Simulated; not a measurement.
Q: Charge is removed step by step from the 1s down level of neutral oxygen, starting from 1s(up 1, down 1) 2s2 2p4. Level of theory: non-relativistic Kohn-Sham, PBE, spin-polarised, spherical densities, point nucleus; open shells are filled with parallel spins first (a radial shooting solver on a logarithmic mesh with Libxc functionals). At the starting occupation the eigenvalue is -513.14 eV. Estimate the energy to remove one whole electron from this level, the eigenvalue at the end, and how far E(n) bends from a straight line.

A: Delta-SCF 543.45 eV; final eigenvalue -561.69 eV; the deviation from the straight line is -7.002 eV at 0.5 electron removed, the largest on the grid computed. Slater's transition state (half an electron removed) gives 545.23 eV. Integrating minus the eigenvalue over the occupation (Janak's theorem) gives 543.24 eV. The mean slope of the eigenvalue, de/dn, is 48.5 eV per electron.

Cost: 5 timed runs behind this took 0.1 to 0.11 s of wall time each (median 0.1 s), on one thread (processor not recorded).
